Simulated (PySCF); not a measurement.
Start geometry of C6H18Ge6 (Ge6Me6 prismane) from a GFN1-xTB structure with every atom displaced at random (by about 0.03 Å) (Å):
```
atom  x, y, z in Å
Ge1    0.928   -0.498    1.644
C2     1.800   -0.897    3.330
Ge3    1.219   -1.228   -0.709
C4     2.765   -2.469   -1.416
Ge5    1.446    1.176   -0.186
C6     2.998    2.468   -0.292
Ge7   -0.916    1.483   -0.671
C8    -1.928    3.061   -1.422
Ge9   -1.537   -0.121    1.163
C10   -3.187   -0.264    2.273
Ge11  -1.145   -0.936   -1.184
C12   -2.323   -1.879   -2.462
H13    2.810   -0.882    3.138
H14    1.460   -1.852    3.733
H15    1.607   -0.177    4.115
H16    2.732   -2.362   -2.469
H17    2.449   -3.478   -1.154
H18    3.616   -2.212   -0.974
H19    3.917    1.930    0.050
H20    2.789    3.353    0.359
H21    3.113    2.796   -1.339
H22   -1.889    3.850   -0.775
H23   -1.579    3.374   -2.453
H24   -3.042    2.788   -1.532
H25   -4.019   -0.134    1.639
H26   -3.299   -1.193    2.714
H27   -3.187    0.448    3.079
H28   -1.979   -1.758   -3.479
H29   -3.336   -1.483   -2.440
H30   -2.428   -2.904   -2.293
```

Problem. What comes out of this run: PySCF 2.14.0, PBE0-D3(BJ)/def2-SVP geometry optimisation, gas phase?

Solution. 
```
atom  x, y, z in Å
Ge1    0.838   -0.430    1.639
C2     1.714   -0.873    3.351
Ge3    1.269   -1.228   -0.680
C4     2.576   -2.520   -1.397
Ge5    1.464    1.194   -0.140
C6     2.974    2.455   -0.292
Ge7   -0.923    1.508   -0.689
C8    -1.870    3.081   -1.411
Ge9   -1.550   -0.115    1.093
C10   -3.146   -0.263    2.244
Ge11  -1.119   -0.915   -1.223
C12   -2.276   -1.881   -2.497
H13    2.803   -0.913    3.203
H14    1.365   -1.851    3.712
H15    1.483   -0.104    4.102
H16    2.661   -2.402   -2.487
H17    2.256   -3.546   -1.166
H18    3.559   -2.338   -0.938
H19    3.897    1.964    0.049
H20    2.788    3.341    0.332
H21    3.100    2.767   -1.339
H22   -1.783    3.927   -0.714
H23   -1.444    3.364   -2.384
H24   -2.934    2.836   -1.545
H25   -4.049   -0.089    1.641
H26   -3.198   -1.270    2.684
H27   -3.102    0.484    3.049
H28   -1.889   -1.768   -3.520
H29   -3.294   -1.467   -2.452
H30   -2.312   -2.949   -2.237
```

The energy falls by 1.119 eV over 9 energy and gradient evaluations, the largest force component goes from 0.1112 to 2.8e-04 Eh/bohr, and the atoms move by 0.094 Å rms after alignment. The bond that changes most is Ge3–C4 (ends: germanium bonded to C and 3 Ge; carbon bonded to Ge and 3 H), which shortens by 0.133 Å. Bonds longer at the end by more than 0.005 Å: 19 of 33; shorter: 12. Among the angles that change most is H16–C4–H18, from 116.3° to 109.1°. Rotational constants go from 289.7, 234.0, 230.9 to 290.0, 235.9, 235.6 MHz. The orientation of the end geometry is arbitrary; only internal coordinates are fixed.

The run used 366 basis functions and 63 SCF cycles in all. Time: 9.1 min wall, 20 min CPU; peak memory 4.3 GiB. Hardware: 2 threads of an AMD EPYC 9R45, on a shared host.

PBE0-D3(BJ)/def2-SVP frequencies: not computed here. One conformer, not necessarily the lowest.
